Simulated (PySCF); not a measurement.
Mapped SMILES: `[CH:1]#[C:2][CH2:3][AsH2:4]`. Each H is labelled by its parent atom.

Geometry: PBE0-D3(BJ)/def2-SVP; GIAO shifts from PySCF, gas phase, non-relativistic, averaged over equivalent atoms.

At PBE0/pcSseg-1 (117 basis functions, 7.9 s wall time on 1 thread of an Arm Neoverse V1, shared host):
```csv
atoms,δ (ppm)
C2,87.1
C1,76.7
C3,6.8
As4,333.7
H(As4),3.53
H(C1),2.20
H(C3),1.95
```

References, each an isolated molecule treated in the same way: ¹³C (σref 184.41), ¹H (σref 31.27) vs TMS; ⁷⁵As (σref 1910.42) against AsH3.

What do these become at HF/pcSseg-2?

Results:


```json
{"atoms": "C2", "δ at HF/pcSseg-2": "86.5", "change": "-0.6"}
{"atoms": "C1", "δ at HF/pcSseg-2": "79.5", "change": "+2.8"}
{"atoms": "C3", "δ at HF/pcSseg-2": "3.3", "change": "-3.5"}
{"atoms": "As4", "δ at HF/pcSseg-2": "289.8", "change": "-43.9"}
{"atoms": "H(As4)", "δ at HF/pcSseg-2": "3.51", "change": "-0.02"}
{"atoms": "H(C1)", "δ at HF/pcSseg-2": "2.53", "change": "+0.33"}
{"atoms": "H(C3)", "δ at HF/pcSseg-2": "1.72", "change": "-0.23"}
```

Chemical shifts δ = σref − σ; TMS for ¹³C (191.47 ppm) and ¹H (31.68 ppm); ⁷⁵As (1971.27 ppm) vs AsH3, all at this level.

The largest change is at As4 (arsenic bonded to C, 2 H). Cost: 241 basis functions, 14 s wall time on 1 thread of an Arm Neoverse V1, shared host. The order of the carbon signals is the same at both levels.

Relativistic effects, spin–orbit coupling among them, are left out; they matter for As and for the light atoms bonded to it.
